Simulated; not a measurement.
A made-up structure of C₂H₃Si₂ (charge -1), singlet:

```
7
angstrom
C -1.4565 -0.2779 -0.4617
Si -0.7114 -0.9368 1.2183
C 1.0676 -0.1391 1.1193
Si 0.3597 0.4775 -0.6162
H -2.4280 -0.3262 -1.1391
H 2.1006 -0.0770 1.6968
H 1.0681 1.2796 -1.8174
```

It is relaxed with PBE-D4/def2-SVPD and then PBE0-D4/def2-TZVPD. Atoms count as bonded within 1.22 times the sum of their covalent radii (H–H: 0.88 Å). The end point is not checked to be a true minimum.

(1) Does its bonding change? (A judgement: the text doesn't fix the answer.)

Results:

(1) By the calculation: No: no bond forms or breaks.

Where it ends: The first stage lowers the energy by 1.38 eV in 10 steps. It ends as C₂H₃Si₂ ([CH]1[Si]2[CH][SiH]12), total charge -1:
```json
{"atom": "C1", "x (Å)": "-1.3657", "y (Å)": "-0.0710", "z (Å)": "-0.3238"}
{"atom": "Si2", "x (Å)": "-0.5204", "y (Å)": "-1.1487", "z (Å)": "0.9318"}
{"atom": "C3", "x (Å)": "0.8881", "y (Å)": "0.0529", "z (Å)": "1.0878"}
{"atom": "Si4", "x (Å)": "0.2551", "y (Å)": "0.6062", "z (Å)": "-0.4606"}
{"atom": "H5", "x (Å)": "-2.1694", "y (Å)": "-0.2868", "z (Å)": "-1.0149"}
{"atom": "H6", "x (Å)": "1.8739", "y (Å)": "-0.0645", "z (Å)": "1.5174"}
{"atom": "H7", "x (Å)": "1.0382", "y (Å)": "0.9119", "z (Å)": "-1.7378"}
```

Labels in which every atom is bracketed show which atoms are joined, not bond orders.

For scale, one of the runs: PBE0-D4/def2-TZVPD relaxation, 187 basis functions, launched by `dft run in.yaml --threads 2 --pin off --events-out ev --progress --plain --max-ram 4352MiB`. The run took about 50 s on 2 CPU threads of an Arm Neoverse V1 (shared host).
